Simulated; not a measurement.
A nudged elastic band was laid between two geometries of C2H8BNSi (13 atoms, charge 0, multiplicity 1).

Method: RKS PBE-D4/def2-SVP.

```
movable images  : 9
climbing image  : yes
spring          : 5.0 eV/Å²
optimiser       : quadratic models (default)
start path      : IDPP
force threshold : 0.05 eV/Å
iteration limit : 60
end points      : relaxed
```

First end point:

```xyz
13
Properties=species:S:1:pos:R:3
C -0.707 -0.587 1.836
N 0.087 -0.673 0.633
B 0.631 -1.629 -0.213
Si 0.974 0.238 -0.651
C -0.083 1.352 -1.752
H -0.142 -0.076 2.645
H -0.999 -1.596 2.195
H -1.632 0.004 1.660
H 0.633 -2.839 -0.265
H 2.145 1.019 -0.108
H -0.370 2.288 -1.230
H 0.487 1.637 -2.661
H -1.003 0.827 -2.076
```

Last end point:

```xyz
13
Properties=species:S:1:pos:R:3
C -0.892 -0.694 1.714
N -0.114 -0.773 0.499
B 0.175 -1.672 -0.517
Si 1.022 0.079 -0.617
C 0.337 1.617 -1.474
H -1.625 0.139 1.662
H -0.236 -0.499 2.589
H -1.446 -1.638 1.894
H -0.150 -2.807 -0.788
H 2.346 0.403 0.032
H 0.298 2.485 -0.784
H 0.987 1.898 -2.328
H -0.681 1.427 -1.867
```

(1) Which bonds break or form, and what moves?

(2) What energy profile does the band end with?

(3) What is the geometry of the highest image?

(4) What are the harmonic wavenumbers there?

## Answers

(1) No bond is made or broken. The dihedral H8–C1–N2–Si4 goes from 59 to 180°. The two ends are copies of one structure, up to a mirror image or an exchange of like atoms.

(2) The run converged. The highest image is number 5 of 0 to 10, 0.042 eV above the ends, which have the same energy within 2 meV. A vibrational analysis at the climbing image gives one clearly imaginary mode, 130i cm⁻¹: a first-order saddle point.

| image | path coordinate (Å) | energy (eV) | dihedral H8–C1–N2–Si4 (°) |
| --- | --- | --- | --- |
| 0 | 0.00 | 0.000 | 59 |
| 1 | 0.36 | 0.003 | 71 |
| 2 | 0.73 | 0.014 | 83 |
| 3 | 1.09 | 0.027 | 95 |
| 4 | 1.45 | 0.038 | 108 |
| 5 | 1.82 | 0.042 | 121 |
| 6 | 2.17 | 0.038 | 133 |
| 7 | 2.53 | 0.028 | 145 |
| 8 | 2.88 | 0.015 | 157 |
| 9 | 3.24 | 0.004 | 169 |
| 10 | 3.60 | 0.000 | 180 |

(3) 
```xyz
13
Properties=species:S:1:pos:R:3
C -0.872 -0.673 1.737
N -0.094 -0.756 0.519
B 0.211 -1.675 -0.478
Si 1.019 0.091 -0.623
C 0.299 1.592 -1.516
H -0.777 0.326 2.208
H -0.539 -1.434 2.474
H -1.949 -0.856 1.535
H -0.083 -2.823 -0.726
H 2.339 0.459 0.009
H 0.234 2.473 -0.844
H 0.946 1.872 -2.373
H -0.713 1.368 -1.909
```

(4) 130i, 123, 133, 213, 263, 309, 533, 560, 613, 695, 719, 746, 758, 883, 897, 976, 1069, 1122, 1209, 1367, 1379, 1381, 1411, 1416, 1459, 2127, 2597, 2954, 2972, 3034, 3060, 3066, 3083 cm⁻¹.

Run time: 98 s on 2 threads of Arm Neoverse V1, on a shared host, peak memory 0.15 GiB.
